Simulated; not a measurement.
A set of 12 reactions (isomerisation), with CCSD(T)/CBS values in kJ/mol:

```
                                           reaction      ΔE
`[CH3][Sn]([OH])([F])[Cl]` → `O[CH2][SnH]([F])[Cl]`   156.4
                            `CO/C=C/N` → `COC(C)=N`   -92.3
                    `C=NC[SiH2]C` → `C=C([SiH3])NC`    44.1
                    `C[SiH2]B(F)F` → `CB(F)[SiH2]F`    23.5
                          `N=C=C(O)F` → `N=C(F)C=O`  -133.4
                                `BOC(C)C` → `CBCCO`   117.4
                 `NC1=C[SiH]1N` → `C/N=C1\N[SiH2]1`   110.7
                              `CC1C=N1` → `CC1=CN1`   120.5
                                `OBNCS` → `COB(N)S`   -80.2
 `C1=[N][AlH][CH2][Se]1` → `[SeH]C1=[N][AlH][CH2]1`    89.7
                        `C=CC[SiH3]` → `CC(C)[SiH]`   107.0
                              `CC1C=N1` → `C1=CNC1`   -12.2
```

Calculated with an electronic-structure code (gas phase, PBE0-D4/def2-TZVP geometries, no zero-point term in ΔE). CCSD(T)/CBS is the MP2 limit (def2-TZVPP, def2-QZVPP) plus CCSD(T) − MP2 in def2-TZVPP, frozen cores. Double bonds are as drawn, so ΔE can hold a change between cis and trans. DFT in def2-TZVPP. B3LYP here is the variant with VWN-RPA as its local correlation; programs differ in this. def2 core potentials past Kr. For Se, Sn outer-core shells are correlated without core-valence functions, which leaves a few kJ/mol of doubt a bond. Scalar relativity is left out up to krypton. Each species was taken in one conformer, which may not be the lowest.

Q: Give the mean, mean absolute and largest difference (level minus CCSD(T)/CBS, kJ/mol) for: PBE-D4, ωB97X-V, ωB97M-V, B2PLYP, PBE, B3LYP, HF/def2-TZVPP, MP2/def2-TZVPP, CCSD(T)/def2-TZVPP, HF/def2-QZVPP, MP2/def2-QZVPP, SCS-MP2/def2-QZVPP, HF/CBS(def2), MP2/CBS(def2). (An estimate is asked.)

A: Computed: 
| level | mean | mean absolute | largest |
| --- | --- | --- | --- |
| PBE-D4 | -3.6 | 8.9 | -18.2 |
| ωB97X-V | -2.3 | 3.8 | -11.7 |
| ωB97M-V | -2.1 | 3.6 | -12.1 |
| B2PLYP | 0.0 | 2.7 | -8.2 |
| PBE | -3.5 | 8.8 | 16.7 |
| B3LYP | -0.9 | 4.6 | -12.8 |
| HF/def2-TZVPP | 0.4 | 10.8 | 36.5 |
| MP2/def2-TZVPP | 0.9 | 3.4 | -7.2 |
| CCSD(T)/def2-TZVPP | -0.4 | 3.7 | -8.1 |
| HF/def2-QZVPP | 0.5 | 10.9 | 37.4 |
| MP2/def2-QZVPP | 1.1 | 2.5 | 8.4 |
| SCS-MP2/def2-QZVPP | 1.0 | 4.2 | 9.0 |
| HF/CBS(def2) | 0.5 | 10.9 | 37.5 |
| MP2/CBS(def2) | 1.2 | 2.5 | 10.2 |

The largest T1 diagnostic in the set is 0.015, for `N=C(F)C=O` (customary mark 0.02).

CCSD(T)/CBS is a level of theory with its own doubt, and the functionals carry their triple-zeta basis error, so these figures describe this set and don't rank the functionals.

Wall-clock times of runs on species here (7 to 14 atoms): PBE-D4/def2-TZVPP single point (23 runs), 1.3 to 11 s each; wB97X-V/def2-TZVPP single point (23 runs), 4.2 to 23 s each; B97M-V/def2-TZVPP single point (13 runs), 6 to 20 s each; MP2/def2-QZVPP single point (23 runs), 10 to 51 s each; PBE0-D4/def2-TZVP relaxation (23 runs), 15 s to 1.7 min each; PBE0-D4/def2-TZVP vibrational analysis (13 runs), 87 s to 4.6 min each. They ran on 2 to 4 threads of various AMD EPYC, Arm Neoverse and Intel Xeon processors (where recorded). Some hosts were shared, and the program was a development build.
